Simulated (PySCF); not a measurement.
**Electron correlation in C²⁺ (carbon, charge +2)**

[He] 2p2, high-spin 3P determinant (an excited configuration). Calculation: PySCF 2.14, in dyall-av3z (15s9p3d2f, 71 functions); no relativity, point nucleus. Frozen: 1s2; 2 electrons correlated; the 13 highest virtual orbitals of each spin left out.

With two correlated electrons CCSD is exact within the correlated space (frozen core and kept virtual orbitals).

```csv
level,correlation energy (mhartree)
CCSD,-8.92
```

Diagnostics: T1 = 0.00055, D1 = 0.0008, largest double amplitude 0.019.

Q: Is a single reference adequate?

A: Yes: T1 lies below 0.03 and no double amplitude reaches 0.07.
